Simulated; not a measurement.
Input (RPA@PBE/cc-pVTZ):

Input:
```yaml
crystal:
  periodic: [false, false, false]
  atoms:
    - {symbol: C, position_ang: [1.18568515, -0.00032916, -0.46617828]}
    - {symbol: C, position_ang: [0.18032070, -0.08185939, 0.39341782]}
    - {symbol: O, position_ang: [-1.18095614, 0.08485778, -0.01543692]}
    - {symbol: H, position_ang: [2.14850649, -0.15859626, 0.05200681]}
    - {symbol: H, position_ang: [0.15785057, -0.27079231, 1.47459053]}
    - {symbol: H, position_ang: [-1.05474301, 0.24365758, -0.96653919]}
basis:
  gaussian:
    orbitals: cc-pVTZ
hamiltonian:
  xc: pbe
total_charge: -1
magnetization: {spin_polarized: false}
correlation: {method: rpa, electrons: outside_noble_gas}
```

Output:

```
Functional definition: PBE
integrals: 0.10 GiB planned
770 factors; integrals over basis functions are off by at most 1.3e-3 eV
mean field: 0.45 GiB planned
mean field evaluation 1: about -4157.2197 eV, gradient 5.2e1 eV
mean field evaluation 2: about -4157.2164 eV, gradient 5.2e1 eV
mean field evaluation 4: about -4162.9708 eV, gradient 2.3e1 eV
mean field evaluation 8: about -4164.2277 eV, gradient 4.6e-1 eV
mean field evaluation 16: about -4164.2276 eV, gradient 2.1e-4 eV
mean field -4164.22757683 eV, -153.0325408335 hartree, gradient 3.4e-6 eV, S^2 0.000000; 0 other end points of the search recorded, 0 dependent functions left out
3 core orbitals not correlated
reference -4143.00605326 eV, -152.2526642268 hartree; 9, 9 occupied and 120, 120 virtual orbitals, 770 factors
Total energy: -4168.12714748 eV, -153.1758474118 hartree
```
